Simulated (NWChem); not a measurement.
```tsv
	SMILES	formula	geometry optimised at
A	[O]=[Hf]=[O]	HfO2	PBE0/def2-SVP
B	C=C1C(O[SiH2]1)=C	C4H6OSi	PBE0/def2-SVP
C	C=CC(C)C	C5H10	PBE0/def2-SVP
D	C[Si]N	CH5NSi, singlet	B3LYP/6-31G* (spherical d)
```

Rank by static isotropic polarisability, lowest first, as NWChem gives it at PBE/def2-SVP; def2 core potentials past Kr. Flexible species stand in one conformer each, which need not be the lowest.

A (40.0 bohr³), D (47.0 bohr³), C (56.7 bohr³), B (70.6 bohr³)
